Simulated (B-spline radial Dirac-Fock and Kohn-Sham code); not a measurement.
## Am³²⁺: scattering cross sections and density moments

System: the Am³²⁺ ion, [Kr] 4d10 4f14 5s2 5p1.

Level of theory: Dirac-Fock orbitals of the configuration average with a finite nucleus; a radial atomic solver.

```
Sum of ⟨r⟩                          : 15.07 bohr
Sum of ⟨r²⟩                         : 5.473 bohr²
Sum of ⟨1/r⟩                        : 798.09 per bohr
Langevin diamagnetic susceptibility : -4.33 × 10⁻⁶ cm³/mol
Lamb shielding (α²/3)Σ⟨1/r⟩         : 14170 ppm
```

Coherent scattering is the Thomson cross section weighted by f₀², without anomalous dispersion; incoherent scattering is Klein-Nishina weighted by S. The Lamb formula is the non-relativistic shielding expression. Electron correlation is left out. A dash stands where the photon energy is too low for the approximation behind that column; near and below the binding energies the other columns are rough too.

```tsv
hν (keV)	coherent (b)	incoherent (b)	incoherent per electron (b)
1	2629	–	–
5	2391	1.616	0.0257
8.0478	2077	3.489	0.0554
10	1862	4.741	0.0753
17.4793	1176	9.138	0.145
20	1014	10.41	0.165
50	306.2	19.61	0.311
500	5.848	17.41	0.276
```

Incoherent scattering overtakes coherent scattering between 50 and 500 keV.

Values without a named source are computed, but for edge energies of neutral atoms, which are taken from tables.
